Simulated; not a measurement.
Relaxation of Al(Et)3 (reference geometry (rough xTB geometry)). Method: PBE0/def2-SVP, restricted.

Input:
```yaml
crystal:
  periodic: [false, false, false]
  atoms:
    - { symbol: Al, position_ang: [0.0396, 0.104, 0.3629] }
    - { symbol: C, position_ang: [1.5965, 0.6742, -0.7789] }
    - { symbol: C, position_ang: [1.3286, 0.7685, -2.2893] }
    - { symbol: H, position_ang: [2.4227, -0.0359, -0.6148] }
    - { symbol: H, position_ang: [1.9954, 1.6395, -0.4329] }
    - { symbol: H, position_ang: [0.6007, 1.55, -2.5011] }
    - { symbol: H, position_ang: [0.9307, -0.1714, -2.6694] }
    - { symbol: H, position_ang: [2.2409, 0.9988, -2.8414] }
    - { symbol: C, position_ang: [-1.8226, -0.2435, -0.3189] }
    - { symbol: C, position_ang: [-2.3333, 0.688, -1.4303] }
    - { symbol: H, position_ang: [-2.5038, -0.164, 0.5446] }
    - { symbol: H, position_ang: [-1.9383, -1.2807, -0.6673] }
    - { symbol: H, position_ang: [-1.7418, 0.5694, -2.336] }
    - { symbol: H, position_ang: [-2.2662, 1.731, -1.1227] }
    - { symbol: H, position_ang: [-3.3737, 0.4737, -1.6781] }
    - { symbol: C, position_ang: [0.399, -0.1987, 2.3175] }
    - { symbol: C, position_ang: [0.8487, -1.6328, 2.6526] }
    - { symbol: H, position_ang: [-0.4897, 0.0276, 2.9262] }
    - { symbol: H, position_ang: [1.1788, 0.4901, 2.6763] }
    - { symbol: H, position_ang: [1.7652, -1.8819, 2.1196] }
    - { symbol: H, position_ang: [0.0871, -2.3543, 2.3601] }
    - { symbol: H, position_ang: [1.0354, -1.7517, 3.7211] }
basis:
  gaussian: { orbitals: def2-SVP }
hamiltonian:
  xc: pbe0
magnetization:
  spin_polarized: false
relax:
  f_tol: 0.004
  max_steps: 150
  escape_saddle: false
```

Output:

```
[...]
integrals: 0.23 GiB planned
1980 factors; integrals over basis functions are off by at most 5.0e-4 eV
mean field: 1.22 GiB planned
mean field -13046.27820886 eV, -479.4418810907 hartree, gradient 6.3e-6 eV, S^2 0.000000; 0 other end points of the search recorded, 0 dependent functions left out
the calculation of the forces begins
reference -13046.27824400 eV, -479.4418823822 hartree; 32, 32 occupied and 145, 145 virtual orbitals, 1980 factors
relax step  58: F+E_penalty+E_count = -13046.27820886 eV  Δ(F+E_penalty+E_count) = -4.187e-4 eV  max|allowed force component| = 5.705e-2 eV/Å  Δτ_max = 0.0939 Å  (27 SCF iters, accepted)
these checks for a lower state are left out or cut short: starts, cluster_reference, orbital_swaps, neighbouring_geometries, increment
integrals: 0.23 GiB planned
1980 factors; integrals over basis functions are off by at most 5.0e-4 eV
mean field: 1.22 GiB planned
mean field evaluation 384: about -13046.2778 eV, gradient 5.5e-1 eV
mean field -13046.27860297 eV, -479.4418955739 hartree, gradient 1.0e-5 eV, S^2 0.000000; 0 other end points of the search recorded, 0 dependent functions left out
the calculation of the forces begins
reference -13046.27863813 eV, -479.4418968659 hartree; 32, 32 occupied and 145, 145 virtual orbitals, 1980 factors
relax step  59: F+E_penalty+E_count = -13046.27860297 eV  Δ(F+E_penalty+E_count) = -3.941e-4 eV  max|allowed force component| = 2.191e-2 eV/Å  Δτ_max = 0.0115 Å  (22 SCF iters, accepted)
these checks for a lower state are left out or cut short: starts, cluster_reference, orbital_swaps, neighbouring_geometries, increment
integrals: 0.23 GiB planned
1980 factors; integrals over basis functions are off by at most 5.2e-4 eV
mean field: 1.22 GiB planned
mean field -13046.27876473 eV, -479.4419015183 hartree, gradient 6.8e-6 eV, S^2 0.000000; 0 other end points of the search recorded, 0 dependent functions left out
the calculation of the forces begins
reference -13046.27879990 eV, -479.4419028110 hartree; 32, 32 occupied and 145, 145 virtual orbitals, 1980 factors
relax step  60: F+E_penalty+E_count = -13046.27876473 eV  Δ(F+E_penalty+E_count) = -1.618e-4 eV  max|allowed force component| = 1.141e-2 eV/Å  Δτ_max = 0.0239 Å  (28 SCF iters, accepted)
these checks for a lower state are left out or cut short: starts, cluster_reference, orbital_swaps, neighbouring_geometries, increment
integrals: 0.23 GiB planned
1980 factors; integrals over basis functions are off by at most 5.6e-4 eV
mean field: 1.22 GiB planned
mean field -13046.27890954 eV, -479.4419068401 hartree, gradient 5.7e-6 eV, S^2 0.000000; 0 other end points of the search recorded, 0 dependent functions left out
the calculation of the forces begins
reference -13046.27894474 eV, -479.4419081338 hartree; 32, 32 occupied and 145, 145 virtual orbitals, 1980 factors
relax step  61: F+E_penalty+E_count = -13046.27890954 eV  Δ(F+E_penalty+E_count) = -1.448e-4 eV  max|allowed force component| = 2.161e-2 eV/Å  Δτ_max = 0.0506 Å  (27 SCF iters, accepted)
these checks for a lower state are left out or cut short: starts, cluster_reference, orbital_swaps, neighbouring_geometries, increment
integrals: 0.23 GiB planned
1980 factors; integrals over basis functions are off by at most 5.8e-4 eV
mean field: 1.22 GiB planned
mean field -13046.27899870 eV, -479.4419101166 hartree, gradient 6.3e-6 eV, S^2 0.000000; 0 other end points of the search recorded, 0 dependent functions left out
the calculation of the forces begins
reference -13046.27903392 eV, -479.4419114109 hartree; 32, 32 occupied and 145, 145 virtual orbitals, 1980 factors
relax step  62: F+E_penalty+E_count = -13046.27899870 eV  Δ(F+E_penalty+E_count) = -8.916e-5 eV  max|allowed force component| = 1.916e-2 eV/Å  Δτ_max = 0.0296 Å  (28 SCF iters, accepted)
these checks for a lower state are left out or cut short: starts, cluster_reference, orbital_swaps, neighbouring_geometries, increment
integrals: 0.23 GiB planned
1980 factors; integrals over basis functions are off by at most 6.0e-4 eV
mean field: 1.22 GiB planned
mean field -13046.27902463 eV, -479.4419110696 hartree, gradient 2.2e-5 eV, S^2 0.000000; 0 other end points of the search recorded, 0 dependent functions left out
the calculation of the forces begins
reference -13046.27905986 eV, -479.4419123642 hartree; 32, 32 occupied and 145, 145 virtual orbitals, 1980 factors
relax step  63: F+E_penalty+E_count = -13046.27902463 eV  Δ(F+E_penalty+E_count) = -2.593e-5 eV  max|allowed force component| = 8.777e-3 eV/Å  Δτ_max = 0.0180 Å  (21 SCF iters, accepted)
these checks for a lower state are left out or cut short: starts, cluster_reference, orbital_swaps, neighbouring_geometries, increment
integrals: 0.23 GiB planned
1980 factors; integrals over basis functions are off by at most 6.1e-4 eV
mean field: 1.22 GiB planned
mean field evaluation 416: about -13046.2525 eV, gradient 4.2e-1 eV
mean field -13046.27903255 eV, -479.4419113606 hartree, gradient 1.8e-5 eV, S^2 0.000000; 0 other end points of the search recorded, 0 dependent functions left out
the calculation of the forces begins
reference -13046.27906778 eV, -479.4419126553 hartree; 32, 32 occupied and 145, 145 virtual orbitals, 1980 factors
relax step  64: F+E_penalty+E_count = -13046.27903255 eV  Δ(F+E_penalty+E_count) = -7.918e-6 eV  max|allowed force component| = 4.074e-3 eV/Å  Δτ_max = 0.0113 Å  (21 SCF iters, accepted)
these checks for a lower state are left out or cut short: starts, cluster_reference, orbital_swaps, neighbouring_geometries, increment
integrals: 0.23 GiB planned
1980 factors; integrals over basis functions are off by at most 6.1e-4 eV
mean field: 1.22 GiB planned
mean field -13046.27903547 eV, -479.4419114680 hartree, gradient 4.9e-6 eV, S^2 0.000000; 0 other end points of the search recorded, 0 dependent functions left out
the calculation of the forces begins
reference -13046.27907070 eV, -479.4419127627 hartree; 32, 32 occupied and 145, 145 virtual orbitals, 1980 factors
relax step  65: F+E_penalty+E_count = -13046.27903547 eV  Δ(F+E_penalty+E_count) = -2.923e-6 eV  max|allowed force component| = 1.845e-3 eV/Å  Δτ_max = 0.0054 Å  (21 SCF iters, accepted)
integrals: 0.23 GiB planned
1980 factors; integrals over basis functions are off by at most 6.1e-4 eV
mean field: 1.22 GiB planned
mean field -13046.27903547 eV, -479.4419114680 hartree, gradient 4.9e-6 eV, S^2 0.000000; 1 other end points of the search recorded, 0 dependent functions left out
the calculation of the forces begins
reference -13046.27907070 eV, -479.4419127627 hartree; 32, 32 occupied and 145, 145 virtual orbitals, 1980 factors
Total energy: -13046.27907070 eV, -479.4419127627 hartree
Atom 0 at    -0.177150    -0.102575     0.362734 Å, force    -0.000083     0.000424    -0.000012 eV/Å
Atom 1 at     1.431809     0.158277    -0.754484 Å, force     0.000007     0.000014    -0.000193 eV/Å
Atom 2 at     1.294884     0.522426    -2.232283 Å, force    -0.000230    -0.000074    -0.000073 eV/Å
Atom 3 at     2.037738    -0.762469    -0.641998 Å, force    -0.000196     0.000247     0.000046 eV/Å
Atom 4 at     2.038234     0.924684    -0.230216 Å, force    -0.000159    -0.000352    -0.000122 eV/Å
Atom 5 at     0.744928     1.466299    -2.375020 Å, force     0.000205    -0.000284     0.000096 eV/Å
Atom 6 at     0.744157    -0.248138    -2.796107 Å, force     0.000091     0.000390     0.000146 eV/Å
Atom 7 at     2.272452     0.642657    -2.729574 Å, force    -0.000093    -0.000030     0.000075 eV/Å
Atom 8 at    -2.038905     0.223945    -0.215807 Å, force     0.000117    -0.000296    -0.000242 eV/Å
Atom 9 at    -2.316150     0.956154    -1.528694 Å, force    -0.000044    -0.000006     0.000213 eV/Å
Atom 10 at    -2.542281     0.741357     0.624132 Å, force     0.000157    -0.000102     0.000063 eV/Å
Atom 11 at    -2.526799    -0.771905    -0.230850 Å, force     0.000169     0.000184     0.000006 eV/Å
Atom 12 at    -1.879986     0.430951    -2.393237 Å, force    -0.000117     0.000063     0.000063 eV/Å
Atom 13 at    -1.888227     1.972055    -1.531993 Å, force    -0.000057    -0.000164    -0.000080 eV/Å
Atom 14 at    -3.395317     1.065239    -1.730833 Å, force     0.000075     0.000078    -0.000113 eV/Å
Atom 15 at     0.073896    -0.733635     2.219353 Å, force    -0.000102    -0.000652     0.001845 eV/Å
Atom 16 at     1.478083    -1.165252     2.643524 Å, force     0.000145     0.000348    -0.001549 eV/Å
Atom 17 at    -0.649482    -1.552819     2.398071 Å, force     0.000654     0.001456    -0.000413 eV/Å
Atom 18 at    -0.287420     0.078825     2.881425 Å, force     0.000098    -0.001023    -0.001128 eV/Å
Atom 19 at     2.213824    -0.354186     2.515766 Å, force    -0.000866    -0.001408     0.000396 eV/Å
Atom 20 at     1.845179    -2.015348     2.044981 Å, force    -0.000029     0.001201     0.001095 eV/Å
Atom 21 at     1.526432    -1.476643     3.700910 Å, force     0.000258    -0.000013    -0.000120 eV/Å
Dipole moment:    -0.018268    -0.004263     0.018314 e Å
```

Vibrations at the relaxed geometry, end of the output:

```
Atom 16 at     1.478083    -1.165252     2.643524 Å, force     0.000346     0.000470    -0.001565 eV/Å
Atom 17 at    -0.649482    -1.552819     2.398071 Å, force     0.000684     0.001470    -0.000425 eV/Å
Atom 18 at    -0.287420     0.078825     2.881425 Å, force     0.000074    -0.001028    -0.001119 eV/Å
Atom 19 at     2.213824    -0.354186     2.515766 Å, force    -0.001054    -0.001369     0.000364 eV/Å
Atom 20 at     1.845179    -2.015348     2.044981 Å, force    -0.000062     0.001105     0.001095 eV/Å
Atom 21 at     1.526431    -1.476643     3.700910 Å, force     0.000240    -0.000019    -0.000126 eV/Å
Dipole moment:    -0.018269    -0.004263     0.018317 e Å
Vibrations: 29.99 33.59 45.08 85.60 107.03 122.93 190.39 205.90 209.83 259.17 267.51 346.28 477.65 505.98 519.78 612.75 633.85 658.56 905.00 905.40 936.18 944.61 959.86 964.11 1047.85 1059.04 1059.77 1213.71 1218.21 1222.35 1235.76 1238.35 1245.38 1389.73 1392.07 1394.71 1416.47 1416.62 1422.22 1462.39 1469.11 1474.73 1480.47 1481.18 1484.47 3012.89 3013.66 3018.14 3036.06 3038.16 3039.76 3055.60 3058.23 3061.77 3115.16 3115.98 3117.88 3127.15 3134.25 3135.38 cm⁻¹, zero-point energy 5.258895 eV
```

Outcome: the intended bonds are there, in a shape that is trigonal planar; minimum. Bonds are judged by distance (1.2 times the sum of covalent radii, 1.32 for bridging hydrogen, 1.5 where pieces are held stiffly; atoms across a flat four-ring of two O, N, S or halogen bridges, and doubly bridged s-block atoms, are not joined).
